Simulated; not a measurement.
Lr III, 101 electrons, occupied as [Rn] 5f14 7s1.

Calculated with a radial shooting solver on a logarithmic mesh with Libxc functionals: Dirac Kohn-Sham, PBE, spin-unpolarised, spherical densities, finite nucleus; Fermi nuclear charge, rms radius 5.95 fm (estimated from 0.836 A^(1/3) + 0.57 fm).

Energy parts (eV):
total: -1026570.64
kinetic: 1351033.51
electron-nucleus: -2736135.53
Hartree: 374694.55
exchange-correlation: -16163.18

Orbitals (lengths in bohr, moments of r in powers of bohr):
| orbital | occ. | eigenvalue (eV) | <r> | <r^2> |
|---|---|---|---|---|
| 1s1/2 | 2 | -153267.6 | 0.01143 | 0.0001871 |
| 2s1/2 | 2 | -29954.53 | 0.04704 | 0.002700 |
| 2p1/2 | 2 | -29057.03 | 0.03733 | 0.001800 |
| 2p3/2 | 4 | -22226.95 | 0.04918 | 0.002952 |
| 3s1/2 | 2 | -7834.010 | 0.1234 | 0.01760 |
| 3p1/2 | 2 | -7409.564 | 0.1149 | 0.01557 |
| 3p3/2 | 4 | -5790.163 | 0.1361 | 0.02157 |
| 3d3/2 | 4 | -5123.687 | 0.1165 | 0.01594 |
| 3d5/2 | 6 | -4820.163 | 0.1225 | 0.01750 |
| 4s1/2 | 2 | -2132.521 | 0.2656 | 0.07984 |
| 4p1/2 | 2 | -1931.841 | 0.2620 | 0.07835 |
| 4p3/2 | 4 | -1486.452 | 0.3018 | 0.1035 |
| 4d3/2 | 4 | -1170.906 | 0.2947 | 0.1000 |
| 4d5/2 | 6 | -1093.297 | 0.3059 | 0.1075 |
| 4f5/2 | 6 | -677.5352 | 0.2873 | 0.09570 |
| 4f7/2 | 8 | -655.6005 | 0.2926 | 0.09912 |
| 5s1/2 | 2 | -510.8057 | 0.5361 | 0.3217 |
| 5p1/2 | 2 | -426.0487 | 0.5500 | 0.3401 |
| 5p3/2 | 4 | -307.8002 | 0.6330 | 0.4501 |
| 5d3/2 | 4 | -183.9916 | 0.6869 | 0.5360 |
| 5d5/2 | 6 | -166.6876 | 0.7148 | 0.5804 |
| 5f5/2 | 6 | -29.4051 | 0.9724 | 1.147 |
| 5f7/2 | 8 | -26.7448 | 1.006 | 1.233 |
| 6s1/2 | 2 | -86.5852 | 1.176 | 1.545 |
| 6p1/2 | 2 | -60.6834 | 1.299 | 1.899 |
| 6p3/2 | 4 | -42.1152 | 1.573 | 2.787 |
| 7s1/2 | 1 | -18.2111 | 2.998 | 10.02 |

The highest occupied level is 7s1/2 at -18.211 eV. Summed over all electrons, <r^2> = 57.04 bohr^2, which gives a Langevin (diamagnetic) susceptibility term of -45.2 x 10^-6 cm^3/mol.

Run time: the run behind this took 0.15 s of wall time on one thread (processor not recorded).
